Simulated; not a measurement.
`C=[N][GeH]([F])[Cl]`, charge 0, multiplicity 1.

Task: Give a relaxed structure at PBE0-D4/def2-TZVP (the Gaussian-basis code of the program). (Best estimate.)

Result: The calculation gave: 
Z-matrix (Å, degrees):
```
Ge
N 1 1.834
Cl 1 2.146 2 112.2
F 1 1.724 2 106.0 3 115.2
H 1 1.525 2 113.5 3 -126.2
C 2 1.260 1 121.2 3 1.2
H 6 1.095 2 119.0 1 -179.8
H 6 1.099 2 124.9 1 0.1
```

Wall-clock time of a run on this molecule: PBE0-D4/def2-TZVP vibrational analysis, 76 s. It ran on 4 threads of Intel Xeon 6975P-C. Shared host; development build.
